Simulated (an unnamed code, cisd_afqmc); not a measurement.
System: H$_{3}$S, charge 0, doublet.
wB97X-D3(BJ)/def2-SVP geometry:
```
S
H 1 1.3469
H 1 1.4147 2 91.61
H 3 1.2267 1 173.75 2 0.00
```
Charge 0, spin multiplicity 2.

Total energies in cc-pV(D+d)Z, 9 correlated electrons, 5 frozen orbitals. Open shells are spin-unrestricted; no spin-orbit coupling. Cores are frozen in correlated methods. No relativity. The Monte Carlo rows (phaseless AFQMC, CISD trial, step 0.005/hartree) carry one-sigma bars that omit the constraint's bias. Outlying blocks are dropped, and bars are widened where a walk drifts. Over all cases where full CI ran beside it in this data, AFQMC minus full CI had a median of +0.1 mEh and passed +0.4 mEh in a tenth of the cases.

```csv
method,program,energy (Eh),minus AFQMC/CISD (mEh)
HF,unnamed code,-399.18098,182.6 ± 0.1
MP2,unnamed code,-399.33246,31.1 ± 0.1
CCSD,unnamed code,-399.35854,5.0 ± 0.1
CCSD(T),unnamed code,-399.36272,0.8 ± 0.1
AFQMC/CISD,cisd_afqmc,-399.3635 ± 0.0001,0.0
```

The unnamed code is a quantum-chemistry and plane-wave program.
